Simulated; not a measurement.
Values are calculated unless marked as measured or tabulated.
Problem. Rg I, configuration [Rn] 5f14 6d9 7s0.5 7p1.5 (fractional occupations, a model configuration). Code: a radial shooting solver on a logarithmic mesh with Libxc functionals. Model: scalar-relativistic Kohn-Sham, SCAN, spin-polarised, spherical densities, finite nucleus; open shells are filled with parallel spins first (spin-orbit coupling, left out, can overturn this in heavy ions); meta-GGA in the generalised Kohn-Sham scheme; Fermi nuclear charge, rms radius 6.05 fm (estimated from 0.836 A^(1/3) + 0.57 fm). Some entries of the table are withheld. Estimate them.

orbital  occ.  eigenvalue (eV)  <r^2> (bohr^2)  <r> (bohr)
1s up       1        -187664.7       0.0001452    0.009980
1s down     1        -187664.7       0.0001452    0.009980
2s up       1        -38075.53        0.002112     0.04188
2s down     1        -38075.50        0.002112     0.04188
2p up       3        -28792.50        0.002180     0.04204
2p down     3        -28792.47        0.002180     0.04204
3s up       1        -10194.61         0.01373      0.1093
3s down     1        -10194.58         0.01373      0.1093
3p up       3        -7709.396         0.01638      0.1186
3p down     3        -7709.373         0.01638      0.1186
3d up       5        -6166.003         0.01401      0.1095
3d down     5        -6165.969         0.01401      0.1095
4s up       1        -2903.333         0.06140      0.2332
4s down     1        -2903.284         0.06140      0.2332
4p up       3        -2097.883         0.07728      0.2609
4p down     3        -2097.847         0.07728      0.2609
4d up       5        -1507.897         0.08351      0.2696
4d down     5        -1507.849         0.08351      0.2696
4f up       7        -957.1801         0.07584      0.2565
4f down     7        -957.1272         0.07584      0.2565
5s up       1        -744.5626          0.2388      0.4623
5s down     1        -744.4809          0.2388      0.4623
5p up       3        -478.7652          0.3180      0.5326
5p down     3        -478.7292          0.3180      0.5326
5d up       5        -264.5718          0.4095      0.6014
5d down     5        -264.5229          0.4093      0.6014
6s up       1        -130.2588           1.016      0.9548
6s down     1        -129.9158           1.014      0.9542
5f up       7         -68.6852          0.6201      0.7293
5f down     7         -68.5303          0.6185      0.7285
6p up       3              (1)           1.614       1.200
6p down     3              (2)           1.610       1.199
7s up     0.5         -12.5281           6.994       2.486
6d up       5         -11.1284           3.758       1.792
6d down     4         -10.2036           3.558       1.751
7p up     1.5          -3.1459             (3)         (4)

Solution. 
(1) 6p up eigenvalue (eV): -61.3453
(2) 6p down eigenvalue (eV): -60.8499
(3) 7p up <r^2> (bohr^2): 17.17
(4) 7p up <r> (bohr): 3.859

Time and hardware: the calculation behind this took 0.38 s of wall time on one thread (processor not recorded).
